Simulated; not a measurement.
Species: CH$_{4}$Ge, charge 0, singlet. This is methylgermylene; like other simple germylenes, it has a singlet ground state. CH4Ge (SMILES [GeH][CH3]).
B3LYP-D3(BJ)/def2-TZVP minimum from the program:
```xyz
6

Ge    -0.2613    -0.2039     0.3149
H     -1.2925    -0.5703    -0.8597
C      0.9983     0.7308    -0.9376
H      1.8740     1.1306    -0.4287
H      0.4701     1.5442    -1.4451
H      1.3185     0.0342    -1.7188
```

Total energies in cc-pVTZ, 12 correlated electrons, 15 frozen orbitals. Open shells are spin-unrestricted; no spin-orbit coupling. Correlated methods leave the cores frozen (noble-gas shells, and filled d and f shells in the p block). No relativity. The restricted determinant of CH4Ge ([CH3][GeH], singlet) is unstable towards broken spin symmetry in at least one set run.

| method | program | energy (Eh) | minus CCSDT(Q) (mEh) |
|---|---|---|---|
| HF | unnamed code | -2115.57337 | 326.57 |
| MP2 | unnamed code | -2115.85395 | 45.99 |
| CCSD | unnamed code | -2115.88738 | 12.56 |
| CCSD(T) | unnamed code | -2115.89862 | 1.32 |
| CCSDT(Q) | unnamed code | -2115.89993 | 0.00 |

Rough core times of the program's runs on a shared machine: CCSD(T) under 20 s, CCSDT(Q) 10 min.
